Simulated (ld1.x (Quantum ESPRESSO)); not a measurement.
**Scattering properties, TM potential for Fr**

| Quantity | Value |
| --- | --- |
| Element | francium (Fr) |
| Generator | ld1.x (Quantum ESPRESSO) 7.5 |
| Type | norm-conserving Troullier–Martins (Kleinman–Bylander form) |
| Functional | PBE |
| Relativity | scalar-relativistic |
| Frozen core | [Xe] 4f14 5d10 |
| Valence charge | 9 |
| Reference configuration | 6s2 6p6 6d0 7s0.5 7p0.5 |
| Partial waves | 6s (bound): rc 2.40 bohr; 6p (bound): rc 2.05 bohr; 6d (bound, empty): rc 2.74 bohr |
| Local potential | the d channel |
| Core correction | a·sin(br)/r model core inside 1.30 bohr |

Occupied shells without a wave of their own: 7p, 7s. They enter only through the test configuration that unscreens the potential, and ld1.x also counts them in the model core charge.

The phase is arctan(r·u′/u) with u = r·R(r), unwrapped; energies in Ry, scanned from -4 to 5 Ry. A pole is an energy at which the radial function vanishes at the test radius. The pseudo phase is shifted by a multiple of π to meet the all-electron one at the reference energy, and phase errors are pseudo minus all-electron; the curves can meet again beyond the range given. Levels narrower than the energy grid can be missing from the lists of poles.

| channel | radius (bohr) | reference energy (Ry) | poles, all-electron | poles, pseudo | unbroken range about the reference energy with phases within 0.05 rad | phase error 1 Ry above the reference energy (rad) |
| --- | --- | --- | --- | --- | --- | --- |
| s | 3.01 | -2.15 | -1.93, 3.94 | -1.94, 1.90 | below -0.3 | -0.008 |
| p | 3.01 | -0.95 | -0.35 | -0.35, 4.37 | below 1.4 | -0.002 |
| d | 3.01 | -0.05 | 1.83 | 1.74 | below 3.0 | -0.008 |

ld1.x takes every shell without a wave as core, so the model core holds the 7p, 7s electrons as well and exchange and correlation see them twice. This cancels in the reference configuration, but the file is broken for other ones, and its errors say nothing about a proper core correction.

Phases in the s channel:

```json
{"E (Ry)": "-4.00", "all-electron": "1.364", "pseudo": "1.364"}
{"E (Ry)": "-3.52", "all-electron": "1.335", "pseudo": "1.335"}
{"E (Ry)": "-3.04", "all-electron": "1.278", "pseudo": "1.277"}
{"E (Ry)": "-2.56", "all-electron": "1.057", "pseudo": "1.054"}
{"E (Ry)": "-2.08", "all-electron": "-1.431", "pseudo": "-1.431"}
{"E (Ry)": "-1.60", "all-electron": "-1.692", "pseudo": "-1.695"}
{"E (Ry)": "-1.12", "all-electron": "-1.777", "pseudo": "-1.785"}
{"E (Ry)": "-0.64", "all-electron": "-1.854", "pseudo": "-1.877"}
{"E (Ry)": "-0.16", "all-electron": "-1.967", "pseudo": "-2.045"}
{"E (Ry)": "0.32", "all-electron": "-2.198", "pseudo": "-2.622"}
{"E (Ry)": "0.80", "all-electron": "-2.879", "pseudo": "-4.089"}
{"E (Ry)": "1.28", "all-electron": "-3.952", "pseudo": "-4.530"}
{"E (Ry)": "1.76", "all-electron": "-4.364", "pseudo": "-4.683"}
{"E (Ry)": "2.24", "all-electron": "-4.521", "pseudo": "-4.780"}
{"E (Ry)": "2.72", "all-electron": "-4.604", "pseudo": "-4.882"}
{"E (Ry)": "3.20", "all-electron": "-4.656", "pseudo": "-5.057"}
{"E (Ry)": "3.68", "all-electron": "-4.695", "pseudo": "-5.667"}
{"E (Ry)": "4.16", "all-electron": "-4.726", "pseudo": "-7.152"}
{"E (Ry)": "4.64", "all-electron": "-4.755", "pseudo": "-7.554"}
```

Time and hardware: the run behind this took 2.3 s of wall time on one thread (processor not recorded).
